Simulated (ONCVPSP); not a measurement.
# At (Z = 85), ONCV: configuration errors across variants

At (Z = 85), optimised norm-conserving Vanderbilt (ONCV), made with ONCVPSP 4.0.1 (PBE, scalar-relativistic). Core [Xe] 4f14 5d10, reference 6s2 6p4.5 (charge +0.5). Waves: 6s: rc 1.85 bohr, ncon 4, nbas 7, qcut 2.8 1/bohr, 1 projector; 6p: rc 1.65 bohr, ncon 3, nbas 6, qcut 4.2 1/bohr, 2 projectors, debl 2.9 Ha. Local part: polynomial inside 1.35 bohr (lpopt 5, dvloc0 2 Ha). Core correction: polynomial model core, fcfact 0.65.

All-electron excitation energies from the reference (eV): (1) 6s2 6p5 -4.267; (2) 6s2 6p4 6.218; (3) 6s2 6p3 24.920; (4) 6s1 6p6 8.598.

1 further variants failed, have other tests or too few solved ones, and are left out.

A true bound ghost makes a file unfit for plane-wave use even where its test errors are small: the radial tests pick states by their node count and pass the ghost by.

Errors AE − PS in meV (a dash: test not solved or not reliable):

| change | (1) | (2) | (3) | (4) | bound ghosts | GHOST(+) flags above zero |
| --- | --- | --- | --- | --- | --- | --- |
| base | +3.1 | -5.9 | -36 | -16 | s, p | p |
| core correction none | +3.4 | -5.3 | -26 | +13 | s, p | p |
| local potential polynomial inside 1.35 bohr (lpopt 5, dvloc0 5 Ha) | +2.5 | -6.7 | -45 | -19 | s, p | none |
| p: qcut 3 | +2.6 | -6.1 | -39 | -18 | s | p |
| local potential polynomial inside 1.20 bohr (lpopt 5, dvloc0 0 Ha) | +2.5 | -6.6 | -43 | -19 | s, p | p |
| p: nbas 7 | +3.2 | -6.7 | -41 | -17 | s | p |

(1) Give the same row for: p: nproj 1.

## Answers

(1) +0.6, -8.7, -61, -24; bound ghosts: s, p; GHOST(+) flags above zero: none.

Time and hardware: 7 timed runs behind this took 2.2 to 2.5 s of wall time each (median 2.4 s), on one thread (processor not recorded).
